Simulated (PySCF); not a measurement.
Field gradients from PBE0/pcSseg-1 densities (PySCF, non-relativistic) at GFN2-xTB geometries, isolated species, one conformer each; χzz is the principal value of largest magnitude, with Q(14N) = 0.02044 b, Q(17O) = −0.0256 b. Where η is near 1, a small change in the tensor can flip the sign of χzz. GFN2-xTB bond lengths can be off by several hundredths of an ångström, more for odd bonds, and the gradients follow them. These gradients aren't converged with respect to the basis.

Task: These 14N couplings (χzz in MHz, η) are listed in rising order: (-5.620, 0.02); (-4.973, 0.37); (-4.580, 0.27); (-4.254, 0.36); (-4.027, 0.61); (-3.007, 0.17). Assign them to: N2 (silicon-bound nitrogen) in `[CH3:1][NH:2][SiH2:3][NH:4][SiH2:5][OH:6]`; the nitrogen bridging silicon atoms of `O=C[C@H]([SiH3])O[SiH2]N([SiH3])[SiH3]`; N6 (silicon-bound nitrogen) in `[CH3:1][O:2][Si@@H:3]([NH2:4])[SiH2:5][NH2:6]`; N2 (nitrogen bridging silicon atoms) in `[CH3:1][N:2]([SiH3:3])[Si@@H:4]([NH2:5])[OH:6]`; N1 (cyano nitrogen) in `[N:1]#[C:2][SiH2:3]/[CH:4]=[C:5](/[F:6])[C:7]#[N:8]`; the silicon-bound nitrogen of `COC[Si@](N)(O)OC`.

Result: -5.620 MHz, η 0.02: N1 (cyano nitrogen) in `[N:1]#[C:2][SiH2:3]/[CH:4]=[C:5](/[F:6])[C:7]#[N:8]`; -4.973 MHz, η 0.37: N2 (silicon-bound nitrogen) in `[CH3:1][NH:2][SiH2:3][NH:4][SiH2:5][OH:6]`; -4.580 MHz, η 0.27: N6 (silicon-bound nitrogen) in `[CH3:1][O:2][Si@@H:3]([NH2:4])[SiH2:5][NH2:6]`; -4.254 MHz, η 0.36: the silicon-bound nitrogen of `COC[Si@](N)(O)OC`; -4.027 MHz, η 0.61: N2 (nitrogen bridging silicon atoms) in `[CH3:1][N:2]([SiH3:3])[Si@@H:4]([NH2:5])[OH:6]`; -3.007 MHz, η 0.17: the nitrogen bridging silicon atoms of `O=C[C@H]([SiH3])O[SiH2]N([SiH3])[SiH3]`.

Task: These 17O couplings (χzz in MHz, η) are listed in rising order: (-10.16, 0.36); (-9.150, 0.44); (10.99, 0.47); (12.43, 0.99). Assign them to: O2 (ether oxygen) in `[CH3:1][O:2][CH2:3][Si@:4]([NH2:5])([OH:6])[O:7][CH3:8]`; the silanol oxygen of `CN[SiH2]N[SiH2]O`; O1 (aldehyde oxygen) in `[O:1]=[CH:2][C@H:3]([SiH3:4])[O:5][SiH2:6][N:7]([SiH3:8])[SiH3:9]`; the silyl ether oxygen of `CO[Si@@H](N)[SiH2]N`.

Result: -10.16 MHz, η 0.36: the silyl ether oxygen of `CO[Si@@H](N)[SiH2]N`; -9.150 MHz, η 0.44: the silanol oxygen of `CN[SiH2]N[SiH2]O`; 10.99 MHz, η 0.47: O1 (aldehyde oxygen) in `[O:1]=[CH:2][C@H:3]([SiH3:4])[O:5][SiH2:6][N:7]([SiH3:8])[SiH3:9]`; 12.43 MHz, η 0.99: O2 (ether oxygen) in `[CH3:1][O:2][CH2:3][Si@:4]([NH2:5])([OH:6])[O:7][CH3:8]`.

All sites together:

```tsv
nucleus	site	Vzz (au)	η	χzz (MHz)
14N	N2 (silicon-bound nitrogen) in [CH3:1][NH:2][SiH2:3][NH:4][SiH2:5][OH:6]	-1.035	0.37	-4.973
14N	the nitrogen bridging silicon atoms of O=C[C@H]([SiH3])O[SiH2]N([SiH3])[SiH3]	-0.626	0.17	-3.007
14N	N6 (silicon-bound nitrogen) in [CH3:1][O:2][Si@@H:3]([NH2:4])[SiH2:5][NH2:6]	-0.954	0.27	-4.580
14N	N2 (nitrogen bridging silicon atoms) in [CH3:1][N:2]([SiH3:3])[Si@@H:4]([NH2:5])[OH:6]	-0.839	0.61	-4.027
14N	N1 (cyano nitrogen) in [N:1]#[C:2][SiH2:3]/[CH:4]=[C:5](/[F:6])[C:7]#[N:8]	-1.170	0.02	-5.620
14N	the silicon-bound nitrogen of COC[Si@](N)(O)OC	-0.886	0.36	-4.254
17O	O2 (ether oxygen) in [CH3:1][O:2][CH2:3][Si@:4]([NH2:5])([OH:6])[O:7][CH3:8]	-2.066	0.99	12.43
17O	the silanol oxygen of CN[SiH2]N[SiH2]O	1.521	0.44	-9.150
17O	O1 (aldehyde oxygen) in [O:1]=[CH:2][C@H:3]([SiH3:4])[O:5][SiH2:6][N:7]([SiH3:8])[SiH3:9]	-1.828	0.47	10.99
17O	the silyl ether oxygen of CO[Si@@H](N)[SiH2]N	1.689	0.36	-10.16
```

Timing: 6 timed runs behind this (PBE0/pcSseg-1 NMR shielding; inputs of 11 to 22 atoms) took 21 s to 1.9 min of wall time each (median 43 s), on one thread of Arm Neoverse N1 or Arm Neoverse V2. The hosts were shared, so the times are rough.
